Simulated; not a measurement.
Results of a calculation; reference values are marked as such.
Spin polarisation of the 6d9 shell in Ds. Start: [Rn] 5f14 6d(up 4.5, down 4.5) 7s(up 0.5, down 0.5); electrons of 6d are moved from spin down to spin up, other shells keep equal spins. Level of theory: scalar-relativistic Kohn-Sham, PBE, spin-polarised, spherical densities, point nucleus (a radial shooting solver on a logarithmic mesh with Libxc functionals).

| moment (Bohr magnetons) | E - E(0) (eV) | e(6d up) (eV) | e(6d down) (eV) | 7s down minus up (eV) | 6p down minus up (eV) | 5f down minus up (eV) |
|---|---|---|---|---|---|---|
| 0 | 0.000 | -5.681 | -5.681 | 0.000 | 0.000 | 0.000 |
| 0.25 | -0.008 | -5.745 | -5.616 | 0.100 | 0.106 | 0.025 |
| 0.5 | -0.032 | -5.808 | -5.549 | 0.200 | 0.211 | 0.050 |
| 0.75 | -0.073 | -5.869 | -5.480 | 0.300 | 0.317 | 0.075 |
| 1 | -0.130 | -5.929 | -5.410 | 0.400 | 0.423 | 0.100 |

At moment 1 the spin-polarisation energy is -0.130 eV and the 6d exchange splitting 0.519 eV, that is 0.519 eV per Bohr magneton; E = -I m^2/4 would give I = 0.518 eV.

Cost: 5 timed runs behind this took 0.32 to 0.34 s of wall time each (median 0.32 s), on one thread (processor not recorded).
